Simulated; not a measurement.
Reactions of `CO[SiH2][SiH2]Cl`.

Gas-phase electronic energies from the program, PBE0-D4/def2-TZVP geometries. CBS: MP2 limit from def2 TZ/QZ plus the TZ coupled-cluster correction, frozen cores. This one scheme is used for every species. Functionals use def2-TZVPP. Elements past krypton have def2 core potentials. For In, Se outer-core shells are correlated without core-valence functions, which leaves a few kJ/mol of doubt a bond. Scalar relativity is left out up to krypton. Each species was taken in one conformer, which may not be the lowest. Close contacts that the SMILES don't draw, and that count in the energies: Cl···B 2.10 Å in `B[SiH2][SiH2][SiH2]Cl`.

| reaction | HF/CBS(def2) (eV) | CCSD/CBS(def2) (eV) | PBE-D4 (eV) | PBE0-D4 (eV) | CCSD(T)/CBS(def2) (eV) |
| --- | --- | --- | --- | --- | --- |
| `CO[SiH2][SiH2]Cl` + `F[SiH](F)S` → `CO[SiH2]S[SiH](F)F` + `[SiH3]Cl` | -0.83 | -0.83 | -0.72 | -0.77 | -0.85 |
| `CO[SiH2][SiH2]Cl` + `[NH2][In]([F])[F]` → `C[NH][In]([F])[F]` + `O[SiH2][SiH2]Cl` | 0.02 | -0.10 | -0.11 | -0.10 | -0.11 |
| `CO[SiH2][SiH2]Cl` + `BC` → `CB[SiH2][SiH2]Cl` + CH₃OH | 1.24 | 0.94 | 0.66 | 0.74 | 0.90 |
| `CO[SiH2][SiH2]Cl` + `NC[SiH3]` → `[SiH3]CN[SiH2]Cl` + `CO[SiH3]` | -0.87 | -0.77 | -0.59 | -0.64 | -0.77 |
| `CO[SiH2][SiH2]Cl` + H₂Se → `Cl[SiH2][SeH]` + `CO[SiH3]` | -0.74 | -0.69 | -0.55 | -0.60 | -0.68 |
| `CO[SiH2][SiH2]Cl` + `B[SiH2][InH2]` → `B[SiH2][SiH2][SiH2]Cl` + `C[O][InH2]` | 0.98 | 0.73 | 0.51 | 0.59 | 0.68 |

Largest T1 diagnostic: 0.017, for `C[O][InH2]`.

Wall-clock times of runs on species here (3 to 13 atoms): PBE-D4/def2-TZVPP single point (18 runs), 0.8 to 4.2 s each on 2 to 4 threads, plus one NVIDIA H100 GPU for one of the runs; PBE0-D4/def2-TZVP vibrational analysis (15 runs), 4.5 s to 4.8 min each on 2 to 4 threads. They ran on various AMD EPYC, Arm Neoverse and Intel Xeon processors (where recorded). Some hosts and some GPUs were shared, and the program was a development build.
